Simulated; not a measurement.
Values are calculated unless marked as measured or tabulated.
Mt, 109 electrons, occupied as [Rn] 5f14 6d7 7s2 (a chosen configuration; the ground configuration is not known). Level of theory: scalar-relativistic Kohn-Sham, SCAN, spin-polarised, spherical densities, finite nucleus; open shells are filled with parallel spins first (spin-orbit coupling, left out, can overturn this in heavy ions); meta-GGA in the generalised Kohn-Sham scheme; Fermi nuclear charge, rms radius 6.02 fm (estimated from 0.836 A^(1/3) + 0.57 fm) (a radial shooting solver on a logarithmic mesh with Libxc functionals).

Normalised radial functions P(r) = r R(r), r in bohr:

```
   r/bohr * 6p down, o 6d down (the largest magnitude, 0.981, reaches the edge; | marks zero, & curves that meet)
 0.002579                             o*
 0.003524                             o*
 0.004814                             o*
 0.006577                             o *
 0.008985                             o  *
  0.01227                             o   *
  0.01677                             |o   *
  0.02291                             |o    *
  0.03155                             | o  *
   0.0431                             |*  o
  0.05888                         *   |    o
  0.08044                     *       |    o
   0.1099                        *    | o
   0.1501                          o  |   *
   0.2051                      o      |          *
   0.2802                          o  |  *
   0.3828                 *           |     o
    0.523                *            |         o
   0.7145                             | o     *
   0.9761                 o           |                          *
    1.344        o                    |                          *
    1.836        o                    |              *
    2.509              o              |    *
    3.427                     o       |*
    4.682                          o  *
    6.397                            o*
    8.739                             &
```

6p down: eigenvalue -49.959 eV, 4 radial nodes at r = 0.0471, 0.133, 0.299, 0.647 bohr, <r> = 1.27 bohr, 90 % of the charge inside 1.82 bohr. 6d down: eigenvalue -5.450 eV, 3 radial nodes at r = 0.123, 0.315, 0.751 bohr, <r> = 1.99 bohr, 90 % of the charge inside 3.10 bohr.

The calculation behind this took 0.39 s of wall time on one thread (processor not recorded).
